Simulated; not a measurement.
Po, configuration [Hg] 6p4.

All-electron calculation, Dirac Kohn-Sham, PBE, spin-unpolarised, spherical densities, finite nucleus; open shells are shared between the two j in proportion to 2j + 1; Fermi nuclear charge, rms radius 5.5628 fm. Program: a radial shooting solver on a logarithmic mesh with Libxc functionals.

Energy parts (Ry):
| part | energy |
|---|---|
| total | -44480.7468 |
| kinetic | 52192.4163 |
| electron-nucleus | -112912.0554 |
| Hartree | 17052.8827 |
| exchange-correlation | -813.9904 |

Orbitals (lengths in bohr, moments of r in powers of bohr; <r^-3> diverges for s and p1/2; r(90%) holds 90 % of the orbital's charge):
orbital,occ.,eigenvalue (Ry),r(90%),<1/r>,<r^-3>,small-component weight
1s1/2,2,-6837.932,0.0285,105.1,-,1.03e-01
2s1/2,2,-1233.076,0.102,26.11,-,2.39e-02
2p1/2,2,-1185.882,0.0887,26.08,-,2.40e-02
2p3/2,4,-1005.363,0.101,20.52,25480,2.10e-02
3s1/2,2,-299.2210,0.248,9.569,-,8.09e-03
3p1/2,2,-277.7272,0.239,9.483,-,8.04e-03
3p3/2,4,-237.1704,0.263,8.026,6077,7.15e-03
3d3/2,4,-201.8400,0.237,7.927,1070,7.04e-03
3d5/2,6,-193.2745,0.243,7.608,863.6,6.80e-03
4s1/2,2,-69.57121,0.531,4.074,-,2.82e-03
4p1/2,2,-60.15462,0.538,3.965,-,2.72e-03
4p3/2,4,-50.09346,0.587,3.462,1516,2.38e-03
4d3/2,4,-34.74883,0.607,3.269,244.0,2.17e-03
4d5/2,6,-32.87116,0.623,3.157,192.2,2.09e-03
4f5/2,6,-12.91662,0.672,2.836,43.52,1.73e-03
4f7/2,8,-12.47728,0.682,2.794,41.14,1.70e-03
5s1/2,2,-12.57261,1.15,1.718,-,7.89e-04
5p1/2,2,-9.25470,1.23,1.599,-,7.00e-04
5p3/2,4,-7.26158,1.36,1.414,296.5,5.91e-04
5d3/2,4,-2.57966,1.72,1.143,33.68,4.02e-04
5d5/2,6,-2.32687,1.79,1.101,25.88,3.77e-04
6s1/2,2,-1.23355,3.00,0.6289,-,1.32e-04
6p1/2,1.33333,-0.54439,3.82,0.5056,-,8.42e-05
6p3/2,2.66667,-0.36662,4.47,0.4308,24.44,6.11e-05

The highest occupied level is 6p3/2 at -4.988 eV. Summed over all electrons, <r^2> = 76.64 bohr^2, which gives a Langevin (diamagnetic) susceptibility term of -60.7 x 10^-6 cm^3/mol. The electron density at the nucleus is 3.216e+06 e/bohr^3. The density falls to 0.001 e/bohr^3 at r = 4.74 bohr.

Cost: the calculation behind this took 0.19 s on one thread (processor not recorded).
